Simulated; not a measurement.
Reactions of H$_{5}$InN$_{2}$S, SMILES `[NH2][In]([NH2])[SH]`.

Computed with an electronic-structure code on PBE0-D4/def2-TZVP structures; ΔE is electronic, products minus reactants. CCSD(T)/CBS adds triple-zeta CCSD(T) − MP2 to the extrapolated MP2 energy (def2 sets, frozen cores). This one scheme is used for every species. DFT in def2-TZVPP. B3LYP here is the variant with VWN-RPA as its local correlation; programs differ in this. Elements past krypton have def2 core potentials. For Br, Ga, In, Te outer-core shells are correlated without core-valence functions, which leaves a few kJ/mol of doubt a bond. Scalar relativity is left out up to krypton. One conformer a species, not always the lowest.

| reaction | CCSD(T)/CBS(def2) (kcal/mol) |
| --- | --- |
| `[NH2][In]([NH2])[SH]` + `C[Si](N)(O)[SiH3]` → `[NH2][In]([OH])[SH]` + `C[Si](N)(N)[SiH3]` | 6.1 |
| `[NH2][In]([NH2])[SH]` + NH₃ → `[NH2][In]([NH2])[NH2]` + H₂S | 20.6 |
| `[NH2][In]([NH2])[SH]` + `C=C(F)[Te]C` → `[NH2][In]([F])[SH]` + `C=C(N)[Te]C` | -21.4 |
| `[NH2][In]([NH2])[SH]` + H₂O → `[NH2][In]([NH2])[OH]` + H₂S | 15.6 |
| `[NH2][In]([NH2])[SH]` + HBr → `[NH2][In]([SH])[Br]` + NH₃ | ? |
| `[NH2][In]([NH2])[SH]` + CH₃OH → `C[O][In]([NH2])[NH2]` + H₂S | ? |
| `[NH2][In]([NH2])[SH]` + `C[O][In]([F])[F]` → `C[O][In]([NH2])[SH]` + `[NH2][In]([F])[F]` | -4.5 |
| `[NH2][In]([NH2])[SH]` + `C[Si](O)(S)Cl` → `[NH2][In]([SH])[SH]` + `C[Si](N)(O)Cl` | -20.4 |
| `[NH2][In]([NH2])[SH]` + `CC(C)[SiH3]` → `C[CH](C)[In]([NH2])[NH2]` + `[SiH3]S` | 12.6 |
| `[NH2][In]([NH2])[SH]` + `[OH][GaH][Cl]` → `[NH2][In]([NH2])[OH]` + `[SH][GaH][Cl]` | ? |

Problem. Fill in the missing values. (Best estimate.)

Solution. Computed: `[NH2][In]([NH2])[SH]` + HBr → `[NH2][In]([SH])[Br]` + NH₃: -32.1 kcal/mol; `[NH2][In]([NH2])[SH]` + CH₃OH → `C[O][In]([NH2])[NH2]` + H₂S: +16.2 kcal/mol; `[NH2][In]([NH2])[SH]` + `[OH][GaH][Cl]` → `[NH2][In]([NH2])[OH]` + `[SH][GaH][Cl]`: +8.2 kcal/mol.

Largest T1 diagnostic: 0.017, for `C[O][In]([F])[F]`.

Wall times of runs on species here (2 to 17 atoms): PBE0-D4/def2-TZVPP single point (27 runs), 0.2 to 17 s each on 2 to 4 threads, plus one NVIDIA H100 GPU for 3 of the runs; PBE0-D4/def2-TZVP vibrational analysis (20 runs), 0.8 s to 7.2 min each on 2 to 4 threads. They ran on various AMD EPYC, Arm Neoverse and Intel Xeon processors (where recorded). Some hosts and some GPUs were shared, so the times are rough. The program was a development build.
